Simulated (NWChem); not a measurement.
|  | SMILES | formula | geometry optimised at |
|---|---|---|---|
| A | FC1=C(Cl)CC1 | C4H4ClF | PBE-D3(BJ)/def2-SVP |
| B | [F][Ge]([F])([Cl])[Cl] | GeCl2F2 | PBE0/def2-SVP |
| C | CS[Te]S | CH4S2Te | PBE0/def2-SVP |
| D | Sc1ccco1 | C4H4OS | B3LYP/6-31G* (spherical d) |

Q: Rank by dipole moment, lowest first, as NWChem gives it at MN15/def2-SVP; def2 core potentials past Kr. Flexible species stand in one conformer each, which need not be the lowest.

A: C (0.71 D), B (1.11 D), D (1.51 D), A (2.13 D)
